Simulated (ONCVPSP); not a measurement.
## PBE ONCV dataset for Ho (Z = 67), scalar-relativistic all-electron reference.

The input file (ONCVPSP 4.0.1):

```
# ATOM AND REFERENCE CONFIGURATION
# atsym  z   nc   nv     iexc    psfile
  Ho 67.00    9    4        4      upf
#
#   n    l    f
    1    0    2.00
    2    0    2.00
    2    1    6.00
    3    0    2.00
    3    1    6.00
    3    2   10.00
    4    0    2.00
    4    1    6.00
    4    2   10.00
    4    3   11.00
    5    0    2.00
    5    1    6.00
    6    0    2.00
#
# PSEUDOPOTENTIAL AND OPTIMIZATION
# lmax
    3
#
#   l,   rc,      ep,       ncon, nbas, qcut
    0    1.80    0.00    4    7    8.80
    1    2.50    0.00    4    9    5.20
    2    2.45    0.29    4    8    3.80
    3    1.40    0.00    4    8   14.40
#
# LOCAL POTENTIAL
# lloc, lpopt,  rc(5),   dvloc0
    4    5    0.90    0.00
#
# VANDERBILT-KLEINMAN-BYLANDER PROJECTORs
# l, nproj, debl
    0    2    3.00
    1    2    2.40
    2    2    3.50
    3    1    2.60
#
# MODEL CORE CHARGE
# icmod, fcfact, rcfact
    0    0.00    0.00
#
# LOG DERIVATIVE ANALYSIS
# epsh1, epsh2, depsh
   -3.00    5.00    0.02
#
# OUTPUT GRID
# rlmax, drl
    6.00    0.01
#
# TEST CONFIGURATIONS
# ncnf
    4
# nvcnf
#   n    l    f
    4
    4    3   11.00
    5    0    2.00
    5    1    6.00
    6    0    1.00
#
    4
    4    3   11.00
    5    0    2.00
    5    1    6.00
    6    0    0.00
#
    4
    4    3   10.00
    5    0    2.00
    5    1    6.00
    6    0    0.00
#
    5
    4    3   11.00
    5    0    2.00
    5    1    6.00
    6    0    1.00
    5    2    1.00
#
```

Command:

```bash
oncvpsp.x < Ho.dat > Ho.out
```

Output (shortened: citation, most of the input echo, consistency checks and plot data are left out):

```
ONCVPSP  (Optimized Norm-Conservinng Vanderbilt PSeudopotential)
scalar-relativistic version 4.0.1

#   n    l    f        energy (Ha)
    1    0    2.00    -2.0396229E+03
    2    0    2.00    -3.4115578E+02
    2    1    6.00    -3.0220647E+02
    3    0    2.00    -7.6195124E+01
    3    1    6.00    -6.4295070E+01
    3    2   10.00    -4.9207431E+01
    4    0    2.00    -1.5049956E+01
    4    1    6.00    -1.1134771E+01
    4    2   10.00    -5.8488219E+00
    4    3   11.00    -1.1551181E-01
    5    0    2.00    -1.8513137E+00
    5    1    6.00    -9.5059201E-01
    6    0    2.00    -1.3922608E-01

Reference configufation results
  iterations    34
  all-electron total energy (Ha)   -1.26163487D+04

Begin loop to  construct optimized pseudo wave functions
and semi-local pseudopoentials for all angular momenta

Calculating optimized projector #   1

 for l=   0

    Fraction of norm inside rc  0.885745
    Optimizing pswf for qcut=   8.81 a_B^-1,  ecut=  38.78 Ha
    Residual kinetic energy error=  5.84D-08 Ha
 ERROR pspot:  first pseudo wave function has node,          program will stop
 ERROR pspot: try changing psp parameters for this l
```

The run stopped because the optimised pseudo-wave of the first projector has a node, so the radial equation cannot be inverted for a potential.

The run took about 0.22 s on one core of a shared server CPU.
